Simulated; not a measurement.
Gas-phase electronic energies from the program, PBE0-D4/def2-TZVP geometries. CBS: MP2 limit from def2 TZ/QZ plus the TZ coupled-cluster correction, frozen cores. DFT in def2-TZVPP. B3LYP here is the variant with VWN-RPA as its local correlation; programs differ in this. For Br outer-core shells are correlated without core-valence functions, which leaves a few kJ/mol of doubt a bond. Scalar relativity is left out up to krypton. Each species was taken in one conformer, which may not be the lowest.

Reaction (formal exchange of groups at a C–B bond): `CCB(F)Br` + `CCN` → `CCCCN` + `FBBr`

Task: Is it downhill or uphill in electronic energy at CCSD(T)/CBS, and by how much? (An estimate is asked.)

Result: The calculation gave: Uphill: ΔE = +11.9 kcal/mol.

Task: What do these levels give: r2SCAN-D4, PBE0-D4, ωB97X-V, ωB97M-V, B2PLYP, B3LYP, MP2/def2-TZVPP, SCS-MP2/def2-TZVPP, HF/def2-QZVPP, SCS-MP2/def2-QZVPP, HF/CBS(def2), MP2/CBS(def2)? (Best estimate.)

Result: Computed: r2SCAN-D4 13.6, PBE0-D4 12.9, ωB97X-V 12.1, ωB97M-V 12.5, B2PLYP 12.6, B3LYP 13.4, MP2/def2-TZVPP 11.4, SCS-MP2/def2-TZVPP 11.1, HF/def2-QZVPP 12.6, SCS-MP2/def2-QZVPP 11.4, HF/CBS(def2) 12.6, MP2/CBS(def2) 11.8 kcal/mol.

Largest T1 diagnostic among the species: 0.011.

In def2-TZVPP, CCSD(T) changes the Hartree–Fock value by −1.2 kcal/mol (the triples alone add −0.2 kcal/mol) and MP2 changes it by −1.3 kcal/mol. The D4 term adds −0.9 kcal/mol with B3LYP and −0.6 kcal/mol with PBE0; it sums over pairs of atoms, weighted by their polarisabilities, and B3LYP, whose exchange is more repulsive, gets the larger term.

Wall-clock times of runs on species here (4 to 16 atoms): PBE0-D4/def2-TZVPP single point (4 runs), 1.2 to 2.8 s each; wB97M-V/def2-TZVPP single point (4 runs), 4.1 to 11 s each; MP2/def2-QZVPP single point (3 runs), 8.5 to 24 s each; CCSD(T)/def2-TZVPP single point (4 runs), 19 s to 2.9 min each. They ran on 2 to 4 threads of Arm Neoverse V2 or Intel Xeon 6975P-C (where recorded). Some hosts were shared, and the program was a development build.
